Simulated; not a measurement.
Program: an electronic-structure code. Geometries: PBE0-D4/def2-TZVP. ΔE: electronic, gas phase. CBS: MP2 limit from def2 TZ/QZ plus the TZ coupled-cluster correction, frozen cores. Functionals use def2-TZVPP. For Ge outer-core shells are correlated without core-valence functions, which leaves a few kJ/mol of doubt a bond. Scalar relativity is left out up to krypton. One conformer a species, not always the lowest.

Reaction (redistribution): `C[SiH2][Al]1[CH2][SiH2]1` + `O=[C](O)[GeH3]` → `C[SiH2]C(=O)O` + `[GeH3][Al]1[CH2][SiH2]1`

`C[SiH2][Al]1[CH2][SiH2]1`:

Z-matrix (Å, degrees):
```
C
Si 1 1.879
H 1 1.092 2 110.8
H 1 1.092 2 110.8 3 119.8
H 1 1.092 2 110.6 3 -120.1
Al 2 2.449 1 113.9 3 -58.8
H 2 1.493 1 110.0 3 178.7
H 2 1.494 1 109.9 3 61.6
Si 6 2.341 2 165.7 1 9.5
C 6 1.964 2 142.3 1 -172.6
H 9 1.489 6 123.0 2 -84.1
H 9 1.489 6 126.0 2 81.4
H 10 1.093 6 116.9 2 -69.4
H 10 1.091 6 121.5 2 68.6
```

`O=[C](O)[GeH3]`:

```xyz
8

O     1.244   -1.386   -0.480
C     0.686   -0.511    0.119
O     1.095   -0.074    1.323
Ge   -0.936    0.467   -0.518
H     1.880   -0.592    1.565
H    -2.073    0.236    0.485
H    -0.608    1.962   -0.602
H    -1.287   -0.103   -1.893
```

`C[SiH2]C(=O)O`:

Cartesian coordinates in Å:
```
C -1.633 0.467 -0.440
Si 0.191 0.262 -0.728
C 0.950 -0.516 0.861
O 0.314 -0.795 1.844
O 2.276 -0.727 0.782
H -1.811 1.112 0.423
H -2.096 -0.501 -0.235
H -2.120 0.909 -1.311
H 0.493 -0.652 -1.860
H 0.882 1.557 -0.962
H 2.555 -1.117 1.627
```

`[GeH3][Al]1[CH2][SiH2]1`:

Z-matrix (Å, degrees):
```
Ge
Al 1 2.471
H 1 1.541 2 109.9
H 1 1.540 2 112.8 3 120.4
H 1 1.540 2 110.8 3 -118.5
C 2 1.959 1 142.3 3 -116.6
Si 2 2.335 1 165.5 3 57.8
H 6 1.097 2 110.3 1 -74.1
H 6 1.089 2 128.1 1 62.8
H 7 1.488 2 130.2 1 87.4
H 7 1.489 2 118.5 1 -77.1
```

```
        level  ΔE (kJ/mol)
      ωB97X-V        -37.2
       B2PLYP        -39.4
          PBE        -33.9
HF/def2-QZVPP        -41.7
```

(1) What does CCSD(T)/CBS give? (Best estimate.)

Largest T1 diagnostic among the species: 0.015.

## Answers

(1) The calculation gave: -40.8 kJ/mol. The listed levels differ from it by 3.6, 1.4, 6.9, -0.9 kJ/mol.

CCSD(T)/CBS has its own doubt, a few kJ/mol and more with outer-core shells, so smaller differences from it don't rank the levels.

Wall-clock times of runs on species here (8 to 14 atoms): PBE0-D4/def2-TZVPP single point (4 runs), 2.6 to 7 s each; wB97X-V/def2-TZVPP single point (4 runs), 7 to 15 s each; MP2/def2-QZVPP single point (4 runs), 22 to 49 s each; PBE0-D4/def2-TZVP relaxation (4 runs), 26 s to 2.2 min each; PBE0-D4/def2-TZVP vibrational analysis (2 runs), 2.2 to 2.3 min each; CCSD(T)/def2-TZVPP single point (4 runs), 2.1 to 15 min each. They ran on 2 to 4 threads of Arm Neoverse V1. The hosts were shared with other jobs. The program was a development build.
